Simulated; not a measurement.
**Worked example: Si(CH3)2(NH2)2 → Si(CH3)(NH2)2 + CH3**

Species: Si(CH3)2(NH2)2, singlet; Si(CH3)(NH2)2, doublet; CH3 (methyl radical) `[CH3]`, doublet. 

Shapes, held fixed at every level: PBE0-D4/def2-TZVP. Flexible molecules stand in one conformer, not always the lowest. Programs: an electronic-structure code. The zero-point and thermal change to 298 K, harmonic and unscaled (PBE0-D4/def2-TZVP), is -15.2 kJ/mol.

At CCSD(T)/CBS estimate; 1 Eh = 2625.50 kJ/mol:

```
       species  energy (Eh)
Si(CH3)2(NH2)2  -480.711892
 Si(CH3)(NH2)2  -440.774319
           CH3   -39.782177
```

Work out ΔH(298 K) of the reaction at this level.


1. Products less reactants: (-440.774319) + (-39.782177) − [(-480.711892)] = 0.155396 Eh = +408.0 kJ/mol.
2. With the thermal change: +408.0 + (-15.2) = +392.8 kJ/mol.

Other levels give +277.9 (HF/def2-TZVPP) to +430.8 kJ/mol (SPW92/def2-TZVPP). No measured value is set beside it here. Open shells run unrestricted. The CBS estimate extrapolates MP2 from def2-TZVPP and def2-QZVPP and adds CCSD(T) − MP2 in the triple-zeta set, cores frozen. The median of the other levels is +372.6 kJ/mol.

Timing: 21 of the runs behind this (inputs of 4 to 15 atoms) took 0.25 s to 16 min of wall time each (median 2.2 s), on 2 to 4 threads of Arm Neoverse V2 or Intel Xeon 6975P-C (where recorded). Some hosts were shared, so the times are rough. The program was a development build.
